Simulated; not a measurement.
Reactions of H₆SiSn (`[SiH3][SnH3]`).

Isolated molecules relaxed with PBE0-D4/def2-TZVP; ΔE leaves out vibrations. CCSD(T)/CBS adds triple-zeta CCSD(T) − MP2 to the extrapolated MP2 energy (def2 sets, frozen cores). This one scheme is used for every species. Elements past krypton have def2 core potentials. For Sn outer-core shells are correlated without core-valence functions, which leaves a few kJ/mol of doubt a bond. Each species was taken in one conformer, which may not be the lowest.

Task: Order these by ΔE at CCSD(T)/CBS, lowest first. (Estimate.)
A. `[SiH3][SnH3]` + `CC[SiH3]` → `[SiH3]CC[SiH3]` + `[SnH4]`
B. `[SiH3][SnH3]` + `[AlH2][SH]` → `[AlH2][S][SnH3]` + SiH₄
C. `[SiH3][SnH3]` + `ClC[SiH2][SnH3]` → `Cl[SiH2][SnH3]` + `C[SiH2][SnH3]`
D. `[SiH3][SnH3]` + `S[SiH2]CCl` → `ClC[SiH2][SnH3]` + `[SiH3]S`
E. `[SiH3][SnH3]` + `CC[SiH](Cl)OC` → `C[CH2][SnH2][SiH3]` + `CO[SiH2]Cl`
F. `[SiH3][SnH3]` + `O[SiH2]N[SiH3]` → `[SiH3]N[SiH2]O[SiH3]` + `[SnH4]`

Result: C (-161.7 kJ/mol), F (-73.7 kJ/mol), B (-43.1 kJ/mol), D (+5.9 kJ/mol), E (+26.0 kJ/mol), A (+40.0 kJ/mol).

Largest T1 diagnostic: 0.013, for `[SnH4]`.

Wall times of runs on species here: PBE0-D4/def2-TZVP vibrational analysis (12 runs), 9 s to 4.1 min each. They ran on 2 to 4 threads of various AMD EPYC, Arm Neoverse and Intel Xeon processors (where recorded). Some shared hosts; development build.
